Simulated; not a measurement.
The berkelium ion Bk17+, 80 electrons, occupied as [Hg] (the NIST ground configuration). Method: non-relativistic Kohn-Sham, TPSS, spin-polarised, spherical densities, point nucleus; meta-GGA in the generalised Kohn-Sham scheme; relativity is left out, which matters for an element this heavy; computed with a radial shooting solver on a logarithmic mesh with Libxc functionals.

Normalised radial functions P(r) = r R(r), r in bohr:

r	5s	5p	5d
0.002114	0.1465	0.0098	0.0001
0.002442	0.1636	0.0129	0.0002
0.00282	0.1816	0.0169	0.0003
0.00323	0.1991	0.0217	0.0005
0.003731	0.2178	0.0283	0.0007
0.004309	0.2359	0.0366	0.0011
0.004936	0.2518	0.0466	0.0016
0.005701	0.2660	0.0599	0.0024
0.006531	0.2756	0.0754	0.0035
0.007543	0.2802	0.0956	0.0052
0.008711	0.2767	0.1202	0.0078
0.009981	0.2640	0.1478	0.0112
0.01153	0.2382	0.1821	0.0164
0.01331	0.1974	0.2214	0.0239
0.01525	0.1436	0.2624	0.0337
0.01761	0.0699	0.3083	0.0482
0.02034	-0.0198	0.3540	0.0680
0.0233	-0.1159	0.3931	0.0931
0.02691	-0.2228	0.4244	0.1278
0.03083	-0.3191	0.4375	0.1695
0.03561	-0.4018	0.4255	0.2239
0.04113	-0.4477	0.3778	0.2887
0.04712	-0.4410	0.2935	0.3573
0.05441	-0.3673	0.1599	0.4330
0.06284	-0.2199	-0.0142	0.5031
0.072	-0.0218	-0.2014	0.5525
0.08315	0.2224	-0.3962	0.5711
0.09526	0.4418	-0.5414	0.5405
0.11	0.6021	-0.6104	0.4418
0.1271	0.6271	-0.5537	0.2669
0.1456	0.4905	-0.3684	0.0381
0.1681	0.1817	-0.0509	-0.2456
0.1942	-0.2321	0.3292	-0.5241
0.2224	-0.6126	0.6547	-0.7241
0.2569	-0.8686	0.8545	-0.8060
0.2967	-0.8599	0.8167	-0.7076
0.3399	-0.5719	0.5370	-0.4400
0.3925	-0.0304	0.0337	-0.0093
0.4497	0.5728	-0.5270	0.4634
0.5194	1.1323	-1.0608	0.9313
0.5998	1.4593	-1.3968	1.2629
0.6872	1.4947	-1.4683	1.3882
0.7936	1.2835	-1.3047	1.3144
0.9166	0.9352	-0.9915	1.0827
1.05	0.5968	-0.6635	0.7948
1.213	0.3138	-0.3702	0.4981
1.401	0.1369	-0.1731	0.2670
1.605	0.0516	-0.0704	0.1261
1.853	0.0147	-0.0219	0.0471
2.123	0.0035	-0.0058	0.0152
2.452	0.0006	-0.0011	0.0036
2.832	0.0001	-0.0001	0.0006
3.244	0.0000	0.0000	0.0001
3.747	0.0000	0.0000	0.0000

5s: eigenvalue -610.99 eV, 4 radial nodes at r = 0.0197, 0.0730, 0.180, 0.395 bohr, <r> = 0.676 bohr, 90 % of the charge inside 0.944 bohr. 5p: eigenvalue -552.51 eV, 3 radial nodes at r = 0.0622, 0.172, 0.396 bohr, <r> = 0.696 bohr, 90 % of the charge inside 0.978 bohr. 5d: eigenvalue -447.79 eV, 2 radial nodes at r = 0.149, 0.394 bohr, <r> = 0.741 bohr, 90 % of the charge inside 1.06 bohr.

The calculation behind this needed 0.31 s of wall time on one thread (processor not recorded).
